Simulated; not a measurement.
Results of a calculation; reference values are marked as such.
Ac LVII, configuration [Ar] 3d10 4s2 4p3.

Code: a radial shooting solver on a logarithmic mesh with Libxc functionals. Model: scalar-relativistic Kohn-Sham, exchange-only LDA, spin-polarised, spherical densities, point nucleus; open shells are filled with parallel spins first (spin-orbit coupling, left out, can overturn this in heavy ions).

Energy parts (hartree):
| part | energy |
|---|---|
| total | -23191.0129 |
| kinetic | 27319.6156 |
| electron-nucleus | -54235.3858 |
| Hartree | 4025.2487 |
| exchange | -300.4915 |

Orbitals (lengths in bohr, moments of r in powers of bohr):
\begin{tabular}{lrrrr}
orbital & occ. & eigenvalue (hartree) & <r^2> & <r> \\ \hline
1s up & 1 & -4051.709 & 0.0002870 & 0.01432 \\
1s down & 1 & -4051.540 & 0.0002870 & 0.01432 \\
2s up & 1 & -842.8168 & 0.004295 & 0.06011 \\
2s down & 1 & -842.7121 & 0.004294 & 0.06010 \\
2p up & 3 & -726.5674 & 0.003775 & 0.05552 \\
2p down & 3 & -726.4282 & 0.003776 & 0.05553 \\
3s up & 1 & -292.2045 & 0.02673 & 0.1529 \\
3s down & 1 & -292.0461 & 0.02671 & 0.1528 \\
3p up & 3 & -259.3571 & 0.02802 & 0.1555 \\
3p down & 3 & -259.1806 & 0.02798 & 0.1554 \\
3d up & 5 & -230.6867 & 0.02293 & 0.1405 \\
3d down & 5 & -230.5277 & 0.02290 & 0.1404 \\
4s up & 1 & -141.9878 & 0.1033 & 0.3030 \\
4s down & 1 & -141.3003 & 0.1032 & 0.3029 \\
4p up & 3 & -129.6468 & 0.1122 & 0.3147 \\
4p down & 0 & -128.9526 & 0.1122 & 0.3147 \\
4d up & 0 & -118.2508 & 0.1100 & 0.3101 \\
4d down & 0 & -117.5882 & 0.1099 & 0.3099 \\
5s up & 0 & -83.56570 & 0.2876 & 0.5069 \\
5s down & 0 & -83.18619 & 0.2892 & 0.5084 \\
\end{tabular}

The highest occupied level is 4p up at -3527.9 eV. The density falls to 0.001 e/bohr^3 at r = 0.80 bohr. Spin moment in Bohr magnetons: 3. Summed over all electrons, <r^2> = 1.025 bohr^2, which gives a Langevin (diamagnetic) susceptibility term of -0.812 x 10^-6 cm^3/mol.

Cost: the run behind this took 0.2 s (wall time) on one thread (processor not recorded).
